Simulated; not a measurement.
Reactions of H8S2Si3 (`[SiH3]S[SiH2]S[SiH3]`).

Program: an electronic-structure code. Geometries: PBE0-D4/def2-TZVP. ΔE: electronic, gas phase. CCSD(T)/CBS is the MP2 limit (def2-TZVPP, def2-QZVPP) plus CCSD(T) − MP2 in def2-TZVPP, frozen cores. This one scheme is used for every species. Double bonds are as drawn, so ΔE can hold a change between cis and trans. Functionals use def2-TZVPP. Elements past krypton have def2 core potentials. For Cd, Ga, Ge, Sc outer-core shells are correlated without core-valence functions, which leaves a few kJ/mol of doubt a bond. Scalar relativity is left out up to krypton. One conformer a species, not always the lowest.

```csv
reaction,CCSD(T)/CBS(def2) (kcal/mol)
`[SiH3]S[SiH2]S[SiH3]` + `NBO` → `N[SiH2]S[SiH3]` + `OBS[SiH3]`,16.4
`[SiH3]S[SiH2]S[SiH3]` + `CC(C)N` → `N[SiH2]S[SiH3]` + `CC(C)S[SiH3]`,0.0
`[SiH3]S[SiH2]S[SiH3]` + `[CH3][Ge][OH]` → `[CH3][Ge][O][SiH3]` + `[SiH3]S[SiH2]S`,-6.7
`[SiH3]S[SiH2]S[SiH3]` + `[Cl][GaH][Cl]` → `[SiH3][Ga]([Cl])[Cl]` + `[SiH3]S[SiH2]S`,?
`[SiH3]S[SiH2]S[SiH3]` + `NC(O)O` → `OC(O)N[SiH3]` + `[SiH3]S[SiH2]S`,7.8
`[SiH3]S[SiH2]S[SiH3]` + `F/C=C\S` → `F[SiH2]S[SiH3]` + `[SiH3]S/C=C/S`,-23.2
`[SiH3]S[SiH2]S[SiH3]` + `[OH][Sc]([F])[Cl]` → `[F][Sc]([Cl])[O][SiH3]` + `[SiH3]S[SiH2]S`,?
`[SiH3]S[SiH2]S[SiH3]` + `[OH][Cd][Cl]` → `[SiH3][O][Cd][Cl]` + `[SiH3]S[SiH2]S`,-8.2
`[SiH3]S[SiH2]S[SiH3]` + HCl → `[SiH3]S[SiH2]Cl` + `[SiH3]S`,?
`[SiH3]S[SiH2]S[SiH3]` + `BO` → `BO[SiH2]S[SiH3]` + `[SiH3]S`,-3.5
```

Task: Fill in the missing values. (Best estimate.)

Result: the program gave: `[SiH3]S[SiH2]S[SiH3]` + `[Cl][GaH][Cl]` → `[SiH3][Ga]([Cl])[Cl]` + `[SiH3]S[SiH2]S`: +9.6 kcal/mol; `[SiH3]S[SiH2]S[SiH3]` + `[OH][Sc]([F])[Cl]` → `[F][Sc]([Cl])[O][SiH3]` + `[SiH3]S[SiH2]S`: -9.6 kcal/mol; `[SiH3]S[SiH2]S[SiH3]` + HCl → `[SiH3]S[SiH2]Cl` + `[SiH3]S`: -5.3 kcal/mol.

Largest T1 diagnostic: 0.016, for `[OH][Sc]([F])[Cl]`.

Wall-clock times of runs on species here (2 to 15 atoms): PBE0-D4/def2-TZVPP single point (25 runs), 0.2 to 7.5 s each on 2 to 4 threads, plus one NVIDIA H100 GPU for 2 of the runs; PBE0-D4/def2-TZVP vibrational analysis (17 runs), 1.5 s to 8.5 min each on 2 to 4 threads, plus one NVIDIA H100 GPU for 2 of the runs. They ran on various AMD EPYC, Arm Neoverse and Intel Xeon processors (where recorded). Some hosts and some GPUs were shared with other jobs. The program was a development build.
